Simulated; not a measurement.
Input:

Input:
```yaml
crystal:
  periodic: [false, false, false]
  atoms:
    - {symbol: Hf, position_ang: [-0.00000000, -0.00000000, -0.02567565]}
    - {symbol: H, position_ang: [0.00000000, 0.00000000, 1.84864666]}
basis:
  gaussian:
    orbitals: def2-TZVPD
hamiltonian:
  xc: {name: PBE0}
total_charge: -1
magnetization: {spin_polarized: true, initial_magnetization: 4}
```

Q: Predict the final energy.

A: -48.42492 Eh (PBE0/def2-TZVPD). The basis has 52 functions.

This state (charge -1, quintet) is run at the relaxed geometry of the species with charge 0 and multiplicity 4.
